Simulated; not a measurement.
Reaction (cleavage of the Al–Si bond): `[CH3][AlH][SiH2]CF` + `FCS` → `[CH3][AlH][S]CF` + `FC[SiH3]`

Calculated with an electronic-structure code (gas phase, PBE0-D4/def2-TZVP geometries, no zero-point term in ΔE). CBS: MP2 limit from def2 TZ/QZ plus the TZ coupled-cluster correction, frozen cores. DFT in def2-TZVPP. B3LYP here is the variant with VWN-RPA as its local correlation; programs differ in this. Each species was taken in one conformer, which may not be the lowest. Close contacts that the SMILES don't draw, and that count in the energies: F···Al 2.06 Å in `[CH3][AlH][SiH2]CF`.

`[CH3][AlH][SiH2]CF`:

Cartesian coordinates in Å:
```
C -1.679 -0.426 -1.556
Al -0.871 0.704 -0.181
Si 0.381 -0.314 1.679
C 1.832 0.150 0.497
F 1.132 0.739 -0.666
H -1.648 0.057 -2.538
H -1.191 -1.400 -1.643
H -2.734 -0.612 -1.326
H -1.216 2.253 -0.065
H 0.634 0.359 2.984
H 0.453 -1.784 1.916
H 2.500 0.943 0.830
H 2.406 -0.669 0.068
```

`FCS`:

Z-matrix (Å, degrees):
```
C
S 1 1.789
F 1 1.375 2 113.1
H 1 1.090 2 110.8 3 121.5
H 1 1.092 2 106.3 3 -118.9
H 2 1.342 1 96.6 3 -76.4
```

`[CH3][AlH][S]CF`:

Z-matrix (Å, degrees):
```
C
Al 1 1.942
H 1 1.094 2 111.0
H 1 1.095 2 110.5 3 -118.1
H 1 1.092 2 112.5 3 121.3
S 2 2.191 1 119.1 3 -124.0
H 2 1.585 1 125.6 3 54.1
C 6 1.809 2 99.9 1 -173.4
F 8 1.375 6 111.5 2 84.4
H 8 1.091 6 107.5 2 -157.1
H 8 1.091 6 111.1 2 -36.1
```

`FC[SiH3]`:

```xyz
8

F    -0.300   -1.788    0.676
C     0.402   -0.879   -0.109
Si   -0.342    0.855    0.066
H     0.363   -1.223   -1.148
H     1.450   -0.894    0.207
H     0.449    1.778   -0.793
H    -0.264    1.302    1.480
H    -1.757    0.849   -0.380
```

```json
{"level": "PBE-D4", "ΔE (kJ/mol)": "-80.3", "difference from CCSD(T)/CBS": "10.3"}
{"level": "r2SCAN-D4", "ΔE (kJ/mol)": "-87.1", "difference from CCSD(T)/CBS": "3.5"}
{"level": "PBE0-D4", "ΔE (kJ/mol)": "-85.5", "difference from CCSD(T)/CBS": "5.1"}
{"level": "B3LYP-D4", "ΔE (kJ/mol)": "-92.1", "difference from CCSD(T)/CBS": "-1.5"}
{"level": "ωB97X-V", "ΔE (kJ/mol)": "-88.1", "difference from CCSD(T)/CBS": "2.5"}
{"level": "ωB97M-V", "ΔE (kJ/mol)": "-89.0", "difference from CCSD(T)/CBS": "1.6"}
{"level": "B2PLYP", "ΔE (kJ/mol)": "-95.2", "difference from CCSD(T)/CBS": "-4.6"}
{"level": "PBE", "ΔE (kJ/mol)": "-82.0", "difference from CCSD(T)/CBS": "8.6"}
{"level": "r2SCAN", "ΔE (kJ/mol)": "-87.6", "difference from CCSD(T)/CBS": "3.0"}
{"level": "PBE0", "ΔE (kJ/mol)": "-87.1", "difference from CCSD(T)/CBS": "3.5"}
{"level": "B3LYP", "ΔE (kJ/mol)": "-94.7", "difference from CCSD(T)/CBS": "-4.1"}
{"level": "HF/def2-TZVPP", "ΔE (kJ/mol)": "-111.7", "difference from CCSD(T)/CBS": "-21.1"}
{"level": "MP2/def2-TZVPP", "ΔE (kJ/mol)": "-98.0", "difference from CCSD(T)/CBS": "-7.4"}
{"level": "SCS-MP2/def2-TZVPP", "ΔE (kJ/mol)": "-98.2", "difference from CCSD(T)/CBS": "-7.6"}
{"level": "CCSD/def2-TZVPP", "ΔE (kJ/mol)": "-90.8", "difference from CCSD(T)/CBS": "-0.2"}
{"level": "CCSD(T)/def2-TZVPP", "ΔE (kJ/mol)": "-88.0", "difference from CCSD(T)/CBS": "2.6"}
{"level": "HF/def2-QZVPP", "ΔE (kJ/mol)": "-111.4", "difference from CCSD(T)/CBS": "-20.8"}
{"level": "MP2/def2-QZVPP", "ΔE (kJ/mol)": "-99.4", "difference from CCSD(T)/CBS": "-8.8"}
{"level": "SCS-MP2/def2-QZVPP", "ΔE (kJ/mol)": "-99.7", "difference from CCSD(T)/CBS": "-9.1"}
{"level": "HF/CBS(def2)", "ΔE (kJ/mol)": "-111.3", "difference from CCSD(T)/CBS": "-20.7"}
{"level": "MP2/CBS(def2)", "ΔE (kJ/mol)": "-100.6", "difference from CCSD(T)/CBS": "-10.0"}
{"level": "CCSD/CBS(def2)", "ΔE (kJ/mol)": "-93.4", "difference from CCSD(T)/CBS": "-2.8"}
{"level": "CCSD(T)/CBS", "ΔE (kJ/mol)": "-90.6", "difference from CCSD(T)/CBS": "0"}
```

Largest T1 diagnostic among the species: 0.012.

In def2-TZVPP, CCSD(T) changes the Hartree–Fock value by +23.8 kJ/mol (the triples alone add +2.8 kJ/mol) and MP2 changes it by +13.7 kJ/mol. From PBE to PBE0 (25 % exact exchange), in def2-TZVPP and without D4, ΔE moves by −5.1 kJ/mol.

CCSD(T)/CBS has its own doubt, a few kJ/mol and more with outer-core shells, so smaller differences from it don't rank the levels.

Wall-clock times of runs on species here (6 to 13 atoms): PBE-D4/def2-TZVPP single point (4 runs), 1.4 to 3.3 s each; B3LYP-D4/def2-TZVPP single point (4 runs), 1.9 to 6.5 s each; wB97X-V/def2-TZVPP single point (4 runs), 3.9 to 11 s each; wB97M-V/def2-TZVPP single point (4 runs), 5.5 to 15 s each; PBE0-D4/def2-TZVP relaxation (4 runs), 13 to 56 s each; CCSD(T)/def2-TZVPP single point (4 runs), 14 s to 4.1 min each. They ran on 2 to 4 threads of Arm Neoverse V1 or Arm Neoverse V2 (where recorded). Some hosts were shared with other jobs. The program was a development build.
